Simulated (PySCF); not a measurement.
Compound: C7H5FO.
SMILES with atom numbers: `[O:1]=[CH:2][c:3]1[cH:4][cH:5][c:6]([F:7])[cH:8][cH:9]1` (hydrogens: H10 on C2; H11 on C4; H12 on C5; H13 on C8; H14 on C9)

Cartesian coordinates in Å at the GFN2-xTB level; atoms count from 1:
```xyz
14
C7H5FO angstrom
O      3.1595    0.2899   -0.4437
C      2.2969   -0.5044   -0.1720
C      0.8647   -0.1955   -0.0644
C      0.4209    1.1101   -0.2854
C     -0.9199    1.4195   -0.1894
C     -1.8109    0.4074    0.1309
F     -3.1192    0.6994    0.2274
C     -1.3998   -0.8971    0.3553
C     -0.0552   -1.1939    0.2560
H      2.5384   -1.5686    0.0226
H      1.1501    1.8670   -0.5319
H     -1.2848    2.4205   -0.3562
H     -2.1304   -1.6514    0.6013
H      0.2891   -2.2033    0.4272
```

Computed with CAM-B3LYP/def2-SVPD in PySCF (dipole) on a GFN2-xTB geometry, gas phase.

Masses are those of the commonest isotopes; rigid-rotor values at the optimised geometry. The values belong to one conformer with, in the numbering `[O:1]=[CH:2][c:3]1[cH:4][cH:5][c:6]([F:7])[cH:8][cH:9]1`, O1–C2–C3–C4 0°.

(1) What are A, B and C (GHz)?

(2) Classify the top.

(3) Is it planar, by Δ = Ic − Ia − Ib?

(4) List the rotational levels J(Ka,Kc) to J = 4 (MHz).

(5) Predict some low-J microwave lines.

(6) Estimate the classical rotational partition function at 50 K, 200 K and 500 K.

Results:

(1) Ia = 98.15, Ib = 514.07, Ic = 612.22 u·Å²; 505379 MHz·u·Å²/I gives 5149, 983.1 and 825.5 MHz, that is A = 5.1489, B = 0.9831, C = 0.8255 GHz.

(2) A near-prolate asymmetric top: κ = (2 × 983.1 − 5149 − 825.5)/(5149 − 825.5) = -0.93.

(3) Planar: Δ = Ic − Ia − Ib = 0.00 u·Å². For a rigid frame Δ = −2 Σ m c², so it vanishes when all atoms lie in the ab plane; here none is more than 0.01 Å from it.

(4) Above 0(0,0):
J = 1: 1(0,1) 1809, 1(1,1) 5974, 1(1,0) 6132
J = 2: 2(0,2) 5421, 2(1,2) 9434, 2(1,1) 9907, 2(2,1) 22404, 2(2,0) 22408
J = 3: 3(0,3) 10830, 3(1,3) 14620, 3(1,2) 15566, 3(2,2) 27830, 3(2,1) 27852, 3(3,1) 49055, 3(3,0) 49055
J = 4: 4(0,4) 18020, 4(1,4) 21531, 4(1,3) 23107, 4(2,3) 35061, 4(2,2) 35126, 4(3,2) 56298, 4(3,1) 56299, 4(4,1) 86002, 4(4,0) 86002

(5) The dipole components are |μa| = 1.59 D, |μb| = 1.69 D, |μc| = 0.00 D; the mirror of this Cs structure is the ab plane, so μc vanishes by symmetry and there are no c-type lines. The squared components, which scale the intensities, stand as 0.89 : 1.00 (a : b). Some lines, for components of 0.1 D or more:

```json
{"type": "a", "branch": "Q", "J(Ka,Kc)": "2(1,1) ← 2(1,2)", "MHz": "473", "lower level (cm⁻¹)": "0.315"}
{"type": "a", "branch": "Q", "J(Ka,Kc)": "3(1,2) ← 3(1,3)", "MHz": "946", "lower level (cm⁻¹)": "0.488"}
{"type": "b", "branch": "R", "J(Ka,Kc)": "3(0,3) ← 2(1,2)", "MHz": "1396", "lower level (cm⁻¹)": "0.315"}
{"type": "a", "branch": "R", "J(Ka,Kc)": "1(0,1) ← 0(0,0)", "MHz": "1809", "lower level (cm⁻¹)": "0.000"}
{"type": "a", "branch": "R", "J(Ka,Kc)": "2(1,2) ← 1(1,1)", "MHz": "3460", "lower level (cm⁻¹)": "0.199"}
{"type": "a", "branch": "R", "J(Ka,Kc)": "2(0,2) ← 1(0,1)", "MHz": "3613", "lower level (cm⁻¹)": "0.060"}
{"type": "a", "branch": "R", "J(Ka,Kc)": "2(1,1) ← 1(1,0)", "MHz": "3775", "lower level (cm⁻¹)": "0.205"}
{"type": "b", "branch": "Q", "J(Ka,Kc)": "1(1,0) ← 1(0,1)", "MHz": "4323", "lower level (cm⁻¹)": "0.060"}
{"type": "b", "branch": "Q", "J(Ka,Kc)": "2(1,1) ← 2(0,2)", "MHz": "4485", "lower level (cm⁻¹)": "0.181"}
{"type": "b", "branch": "Q", "J(Ka,Kc)": "3(1,2) ← 3(0,3)", "MHz": "4737", "lower level (cm⁻¹)": "0.361"}
{"type": "a", "branch": "R", "J(Ka,Kc)": "3(1,3) ← 2(1,2)", "MHz": "5187", "lower level (cm⁻¹)": "0.315"}
{"type": "a", "branch": "R", "J(Ka,Kc)": "3(0,3) ← 2(0,2)", "MHz": "5408", "lower level (cm⁻¹)": "0.181"}
{"type": "a", "branch": "R", "J(Ka,Kc)": "3(2,1) ← 2(2,0)", "MHz": "5443", "lower level (cm⁻¹)": "0.747"}
{"type": "a", "branch": "R", "J(Ka,Kc)": "3(1,2) ← 2(1,1)", "MHz": "5659", "lower level (cm⁻¹)": "0.330"}
{"type": "b", "branch": "R", "J(Ka,Kc)": "1(1,1) ← 0(0,0)", "MHz": "5974", "lower level (cm⁻¹)": "0.000"}
{"type": "b", "branch": "R", "J(Ka,Kc)": "2(1,2) ← 1(0,1)", "MHz": "7625", "lower level (cm⁻¹)": "0.060"}
{"type": "b", "branch": "R", "J(Ka,Kc)": "3(1,3) ← 2(0,2)", "MHz": "9199", "lower level (cm⁻¹)": "0.181"}
{"type": "b", "branch": "Q", "J(Ka,Kc)": "3(2,1) ← 3(1,2)", "MHz": "12286", "lower level (cm⁻¹)": "0.519"}
{"type": "b", "branch": "Q", "J(Ka,Kc)": "2(2,0) ← 2(1,1)", "MHz": "12502", "lower level (cm⁻¹)": "0.330"}
{"type": "b", "branch": "Q", "J(Ka,Kc)": "2(2,1) ← 2(1,2)", "MHz": "12970", "lower level (cm⁻¹)": "0.315"}
{"type": "b", "branch": "Q", "J(Ka,Kc)": "3(2,2) ← 3(1,3)", "MHz": "13209", "lower level (cm⁻¹)": "0.488"}
{"type": "b", "branch": "R", "J(Ka,Kc)": "2(2,1) ← 1(1,0)", "MHz": "16272", "lower level (cm⁻¹)": "0.205"}
{"type": "b", "branch": "R", "J(Ka,Kc)": "2(2,0) ← 1(1,1)", "MHz": "16434", "lower level (cm⁻¹)": "0.199"}
{"type": "b", "branch": "R", "J(Ka,Kc)": "3(2,2) ← 2(1,1)", "MHz": "17923", "lower level (cm⁻¹)": "0.330"}
{"type": "b", "branch": "R", "J(Ka,Kc)": "3(2,1) ← 2(1,2)", "MHz": "18418", "lower level (cm⁻¹)": "0.315"}
{"type": "b", "branch": "R", "J(Ka,Kc)": "3(3,1) ← 2(2,0)", "MHz": "26647", "lower level (cm⁻¹)": "0.747"}
```

(6) Point group Cs, symmetry number σ = 1; q = (√π/σ)·√((kT/h)³/(ABC)), k/h = 20836.6 MHz/K: 29200 at 50 K, 233000 at 200 K, 922000 at 500 K.

Whether it is a minimum is left open (no frequencies). These are rigid-rotor constants of the computed structure; measured ground-state constants (B0) also hold zero-point vibration.

Run time: the TDDFT CAM-B3LYP/def2-SVPD run behind this (14 atoms in its input) took 44 s of wall time on one thread (processor not recorded).
